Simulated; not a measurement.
Species: cyclopentaneselenol, C$_{5}$H$_{10}$Se, net charge 0, singlet state. 
Geometry from a B3LYP-D3(BJ)/def2-TZVP optimisation:
```xyz
16

Se     1.4327     0.8415    -0.1560
C     -0.0033    -0.4865     0.1272
C     -0.9059    -0.7484    -1.0742
C     -2.1188    -1.4549    -0.4465
C     -2.2492    -0.8575     0.9814
C     -0.9755    -0.0079     1.2080
H      2.1346     0.0633    -1.1903
H      0.4825    -1.4100     0.4438
H     -1.2006     0.2064    -1.5160
H     -0.4188    -1.3364    -1.8526
H     -1.9339    -2.5291    -0.3887
H     -3.0236    -1.3195    -1.0390
H     -2.3254    -1.6510     1.7252
H     -3.1455    -0.2454     1.0809
H     -0.5663    -0.1093     2.2126
H     -1.1978     1.0509     1.0514
```

Wanted: vertical ionisation energy (to the doublet state of charge +1; each state is the SCF solution reached for its spin), in eV. Cores are frozen in the correlated levels unless marked. Open shells are spin-unrestricted. No spin-orbit coupling. Frozen are the shells of the preceding noble gas and the d and f shells that filled before the atom's block. Non-relativistic. 

```
level                 program  vertical ionisation energy (eV)
--------------------  -------  -------------------------------
HF/aug-cc-pVDZ        unnamed                             7.59
HF/aug-cc-pVTZ        unnamed                             7.58
SVWN5/def2-TZVPD      unnamed                             8.67
PBE/def2-TZVPD        unnamed                             8.45
r2SCAN/def2-TZVPD     unnamed                             8.51
B3LYP/def2-TZVPD      unnamed                             8.60
PBE0/def2-TZVPD       unnamed                             8.54
BHLYP/def2-TZVPD      unnamed                             8.50
CAM-B3LYP/def2-TZVPD  unnamed                             8.66
wB97M-V/def2-TZVPD    unnamed                             8.63
wB97X-V/def2-TZVPD    unnamed                             8.67
B2PLYP/def2-TZVPD     unnamed                             8.57
MP2/aug-cc-pVDZ       unnamed                             8.55
RI-MP2/aug-cc-pVTZ    unnamed                             8.70
SCS-MP2/aug-cc-pVDZ   unnamed                             8.51
CCSD/aug-cc-pVDZ      unnamed                             8.46
CCSD(T)/aug-cc-pVDZ   unnamed                             8.50
```
